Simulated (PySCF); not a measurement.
MP2, SCS-MP2 and SOS-MP2 from spin components

System: CH2NO, charge -1, singlet, at a GFN2-xTB geometry (a state made from the parent by changing its charge). Level: MP2/6-31G* in PySCF. Sums are taken with unrounded values, so a last digit can differ.

The PySCF input:
```python
from pyscf import gto, scf, mp

mol = gto.M(
    atom='''
N     0.89461821   -0.77000683   -0.05385205
C    -0.27414061   -0.22065679    0.04968248
O    -0.64358705    0.97086377    0.00844482
H     1.60645784   -0.03987476   -0.19427966
H    -1.07524524   -1.01304683    0.20559058
''',
    basis='6-31g*',
    charge=-1,
    verbose=4,
)

mf = scf.RHF(mol)
mf.kernel()

pt = mp.MP2(mf)
pt.kernel()
print('E(MP2) = %.10f' % pt.e_tot)
```

It gave an SCF energy of -168.316864 Eh, a same-spin correlation energy of -0.127572 Eh and an opposite-spin one of -0.343544 Eh.

Work out the MP2, SCS-MP2 (6/5 and 1/3) and SOS-MP2 (1.3 and 0) correlation and total energies.

MP2: -0.343544 + (-0.127572) = -0.471116 Eh, total -168.787980 Eh, as the program printed. SCS-MP2: 1.2 × (-0.343544) + (-0.127572)/3 = -0.454776 Eh, total -168.771640 Eh. SOS-MP2: 1.3 × (-0.343544) = -0.446607 Eh, total -168.763471 Eh. Opposite spins carry 73 % of the MP2 correlation; same-spin pairs are already kept apart by exchange.
